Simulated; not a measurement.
Values are calculated unless marked as measured or tabulated.
Ionisation ladder of mercury, from Hg to Hg21+. Each ion is in the ground configuration listed by NIST, and IE = E(next ion) - E(this ion). Level of theory: non-relativistic Kohn-Sham, TPSS, spin-polarised, spherical densities, point nucleus; open shells are filled with parallel spins first (spin-orbit coupling, left out, can overturn this in heavy ions); meta-GGA in the generalised Kohn-Sham scheme; relativity is left out, which matters for an element this heavy (a radial shooting solver on a logarithmic mesh with Libxc functionals).

\begin{tabular}{lrrrrrrrr}
species & configuration & E (hartree) & IE, Delta-SCF (eV) & -e(HOMO) (eV) & HOMO & IE, NIST (eV) & kind & error (eV) \\ \hline
Hg & [Hg] & -18412.4462 & 8.239 & 5.189 & 6s & 10.438 & exp. & -2.199 \\
Hg+ & [Xe] 4f14 5d10 6s1 & -18412.1435 & 15.887 & 12.415 & 6s up & 18.757 & exp. & -2.870 \\
Hg2+ & [Xe] 4f14 5d10 & -18411.5596 & 36.265 & 29.567 & 5d & 34.49 & exp. & +1.775 \\
Hg3+ & [Xe] 4f14 5d9 & -18410.2269 & 50.306 & 43.132 & 5d down & 48.6 & exp. & +1.756 \\
Hg4+ & [Xe] 4f14 5d8 & -18408.3782 & 65.189 & 57.620 & 5d down & 61.2 & exp. & +3.989 \\
Hg5+ & [Xe] 4f14 5d7 & -18405.9825 & 80.782 & 72.877 & 5d down & 76.6 & exp. & +4.182 \\
Hg6+ & [Xe] 4f14 5d6 & -18403.0139 & 96.982 & 88.788 & 5d down & 93 & exp. & +3.982 \\
Hg7+ & [Xe] 4f14 5d5 & -18399.4498 & 119.10 & 110.30 & 5d up & 114 & theory & +5.2 \\
Hg8+ & [Xe] 4f14 5d4 & -18395.0729 & 137.05 & 127.99 & 5d up & 134 & theory & +3.1 \\
Hg9+ & [Xe] 4f14 5d3 & -18390.0363 & 155.48 & 146.19 & 5d up & 153 & theory & +2.5 \\
Hg10+ & [Xe] 4f14 5d2 & -18384.3224 & 174.34 & 164.85 & 5d up & 173 & theory & +1.3 \\
Hg11+ & [Xe] 4f14 5d1 & -18377.9155 & 193.58 & 183.90 & 5d up & 193 & semi-emp. & +0.9 \\
Hg12+ & [Xe] 4f14 & -18370.8015 & 274.42 & 263.54 & 5p & 277 & semi-emp. & -2.5 \\
Hg13+ & [Kr] 4d10 4f14 5s2 5p5 & -18360.7167 & 296.24 & 285.33 & 5p down & 307 & theory & -10.8 \\
Hg14+ & [Kr] 4d10 4f14 5s2 5p4 & -18349.8299 & 317.96 & 307.14 & 5p down & 332 & theory & -14.0 \\
Hg15+ & [Kr] 4d10 4f14 5s2 5p3 & -18338.1452 & 346.52 & 335.06 & 5p up & 357 & theory & -10.5 \\
Hg16+ & [Kr] 4d10 4f14 5s2 5p2 & -18325.4108 & 369.46 & 358.00 & 5p up & 402 & theory & -32.5 \\
Hg17+ & [Kr] 4d10 4f14 5s2 5p1 & -18311.8332 & 392.24 & 380.91 & 5p up & 429 & theory & -36.8 \\
Hg18+ & [Kr] 4d10 4f14 5s2 & -18297.4185 & 520.59 & 441.45 & 5s & 477 & theory & +43.6 \\
Hg19+ & [Kr] 4d10 4f13 5s2 & -18278.2872 & 483.70 & 471.76 & 5s down & 530 & theory & -46.3 \\
Hg20+ & [Kr] 4d10 4f13 5s1 & -18260.5115 & 511.40 & 499.24 & 5s up & 560 & theory & -48.6 \\
Hg21+ & [Kr] 4d10 4f13 & -18241.7180 & 628.11 & 605.15 & 4f down & 590 & theory & +38.1 \\
\end{tabular}

Reference values: NIST Atomic Spectra Database (exp. = measured, semi-emp. = semi-empirical, theory = theoretical value adopted there). Errors are taken from the NIST values before rounding. The ionisation energy per charge of the ion left behind rises most, in proportion, at Hg2+ ([Xe] 4f14 5d10), from 7.944 to 12.088 eV. Against the entries that are not theoretical the mean signed error is -1.3 % and the largest -21.1 %. Relativity is left out here, which matters for elements this heavy. Open shells are spherical and high-spin; term and fine-structure splittings are not resolved. Where the value falls from one ion to the next, the NIST configurations are not the lowest of this model.

Cost: 23 timed runs behind this took 0.2 to 0.27 s of wall time each (median 0.22 s), on one thread (processor not recorded).
